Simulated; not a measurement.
Relaxations of different proposals for one formula. SiH2F. Multiplicity 2 throughout.

The numbers are results of frozen-core CCSD(T)/def2-TZVP, unrestricted, not measurements.

|  | start | first stationary point | final structure | point group | ΔE (kcal/mol) |
|---|---|---|---|---|---|
| A | pyramidal, angles summing to 284° | minimum | same bonds, pyramidal, angles summing to 328° | Cs | 0.0 |
| B | T-shaped, trans F/H | minimum | same bonds, pyramidal, angles summing to 328° | Cs | 0.0 |
| C | trigonal planar | first-order saddle (C2v; trigonal planar; against the end: sorted bond angles differing by up to 18°) | same bonds, pyramidal, angles summing to 328° | Cs | 0.0 |
| D | T-shaped, trans H/H | first-order saddle (C2v; trigonal planar; against the end: sorted bond angles differing by up to 18°) | same bonds, pyramidal, angles summing to 328° | Cs | 0.0 |

A symmetric start tends to keep its symmetry and may stop on a saddle point; such points were followed down their imaginary modes. ΔE is the electronic energy of the final structure above the lowest one found. Bonds are judged by distance (1.2 times the sum of covalent radii, 1.32 for bridging hydrogen, 1.5 where pieces are held stiffly; atoms across a flat four-ring of two O, N, S or halogen bridges, and doubly bridged s-block atoms, are not joined). An optimiser finds the nearest stationary point, so a lower structure may exist.
B: The run left the plane of its flat start without a push: numerical noise or an electronic solution of lower symmetry broke it.
